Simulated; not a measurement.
Program: an electronic-structure code. Geometries: PBE0-D4/def2-TZVP. ΔE: electronic, gas phase. CCSD(T)/CBS is the MP2 limit (def2-TZVPP, def2-QZVPP) plus CCSD(T) − MP2 in def2-TZVPP, frozen cores. Functionals use def2-TZVPP. B3LYP here is the variant with VWN-RPA as its local correlation; programs differ in this. HSE06 is defined as in plane-wave codes. Each species was taken in one conformer, which may not be the lowest.

Consider the isomerisation: `O[CH]([AlH2])[SiH3]` → `C[SiH2][AlH][OH]`.

| level | ΔE (kJ/mol) | difference from CCSD(T)/CBS |
| --- | --- | --- |
| revPBE-D4 | -258.7 | 11.9 |
| B3LYP-D4 | -264.5 | 6.1 |
| HSE06-D4 | -267.9 | 2.7 |
| ωB97M-V | -259.3 | 11.3 |
| revPBE | -267.7 | 2.9 |
| PBE0 | -270.1 | 0.5 |
| HSE06 | -269.6 | 1.0 |
| CCSD/def2-SVP | -261.7 | 8.9 |
| SCS-MP2/def2-TZVPP | -269.5 | 1.1 |
| CCSD/def2-TZVPP | -271.4 | -0.8 |
| CCSD(T)/CBS | -270.6 | 0 |

(1) What do rigid-rotor, harmonic-oscillator terms from PBE0-D4/def2-TZVP frequencies (298.15 K, 1 bar) make of the CCSD(T)/CBS value? (Estimate.)

Largest T1 diagnostic among the species: 0.012.

Results:

(1) Computed: ΔZPE = +15.0 kJ/mol, ΔH = -255.6 kJ/mol, ΔS = 9 J/(mol·K), ΔG = -258.3 kJ/mol. Modes under 50 cm⁻¹ make the entropy rough.

The D4 term adds +4.1 kJ/mol with B3LYP and +1.9 kJ/mol with PBE0; it sums over pairs of atoms, weighted by their polarisabilities, and B3LYP, whose exchange is more repulsive, gets the larger term. At CCSD(T), def2-SVP lies +10.8 kJ/mol from the extrapolated value and def2-TZVPP +0.7 kJ/mol.

CCSD(T)/CBS has its own doubt, a few kJ/mol and more with outer-core shells, so smaller differences from it don't rank the levels.

Wall-clock times of runs on species here (11 atoms): revPBE-D4/def2-TZVPP single point (2 runs), 2 to 2.2 s each; CCSD(T)/def2-SVP single point (2 runs), 2.8 to 3.5 s each; MP2/def2-QZVPP single point (2 runs), 20 to 22 s each; CCSD(T)/def2-TZVPP single point (2 runs), 1.9 to 3.8 min each. They ran on 2 threads of Intel Xeon 6975P-C or Intel Xeon Platinum 8488C. The hosts were shared with other jobs. The program was a development build.
